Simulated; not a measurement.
Task: All-electron atom: Hs+ in [Rn] 5f14 6d5.5 7s1.5 (fractional occupations, a model configuration). Calculated with a radial shooting solver on a logarithmic mesh with Libxc functionals: Dirac Kohn-Sham, HCTH/407, spin-unpolarised, spherical densities, point nucleus; open shells are shared between the two j in proportion to 2j + 1. Some entries of the table are withheld. Estimate them.

orbital,occ.,eigenvalue (Ry),<r^2> (bohr^2),<1/r> (bohr^-1)
1s1/2,2,-12822.68,0.0001583,173.8
2s1/2,2,-2561.560,0.002267,45.84
2p1/2,2,-2479.107,0.001494,45.49
2p3/2,4,-1827.623,0.002647,27.52
3s1/2,2,-679.2360,0.01492,16.13
3p1/2,2,-642.5267,0.01317,15.95
3p3/2,4,-486.1727,0.01916,11.16
3d3/2,4,(1),0.01407,11.06
3d5/2,6,(2),0.01560,10.30
4s1/2,2,-190.0947,0.06735,6.864
4p1/2,2,-172.9744,0.06593,6.723
4p3/2,4,-129.0378,0.09048,5.088
4d3/2,4,-103.6607,0.08644,4.922
4d5/2,6,-96.32038,0.09355,4.651
4f5/2,6,-62.89048,(3),4.433
4f7/2,8,-60.76202,(4),4.332
5s1/2,2,-47.68438,0.2648,3.149
5p1/2,2,-40.32846,0.2780,3.025
5p3/2,4,-28.12218,0.3802,2.390
5d3/2,4,-17.76956,(5),2.182
5d5/2,6,-16.01414,(6),2.070
6s1/2,2,-8.42660,(7),1.359
6p1/2,2,-5.97173,1.377,1.236
5f5/2,6,-4.05240,0.7327,(8)
5f7/2,8,-3.71882,0.7721,(9)
6p3/2,4,-3.69422,2.068,0.9619
7s1/2,1.5,-1.14066,7.682,0.4891
6d3/2,2.2,-1.11126,4.116,0.6858
6d5/2,3.3,-0.95389,4.794,0.6344
7p1/2,0,-0.68146,11.91,0.3893
7p3/2,0,-0.48902,18.40,0.3038

Result: 
(1) 3d3/2 eigenvalue (Ry): -433.4127
(2) 3d5/2 eigenvalue (Ry): -405.5740
(3) 4f5/2 <r^2> (bohr^2): 0.08127
(4) 4f7/2 <r^2> (bohr^2): 0.08443
(5) 5d3/2 <r^2> (bohr^2): 0.4382
(6) 5d5/2 <r^2> (bohr^2): 0.4762
(7) 6s1/2 <r^2> (bohr^2): 1.166
(8) 5f5/2 <1/r> (bohr^-1): 1.655
(9) 5f7/2 <1/r> (bohr^-1): 1.611

Time and hardware: the run behind this needed 0.23 s of wall time on one thread (processor not recorded).
